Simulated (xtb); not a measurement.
F4Sn (SMILES [F][Sn]([F])([F])[F]), singlet, from a rough starting geometry (GFN-xTB shapes and energies of metal compounds can be far from the true ones).

Input for xtb:
```
$ xtb mol.xyz --gfn 2 --opt vtight --json

# file mol.xyz
5

F     -0.95027525    -1.51470704    -0.78762871
Sn    -0.01124600    -0.05912765     0.03960446
F     -1.14076442     1.56174419     0.03011064
F      0.60326988    -0.38805783     1.74313972
F      1.55070931     0.35761411    -1.08779828
```

**Question.** Give the dipole moment at the level GFN2-xTB (xtb 6.7.1).

**Answer.** 0.00 D

**Question.** Estimate the HOMO-LUMO gap that GFN2-xTB returns for this input.

**Answer.** 3.97 eV

**Question.** What total energy at the end of the optimisation does GFN2-xTB give?

**Answer.** -21.0890 Eh
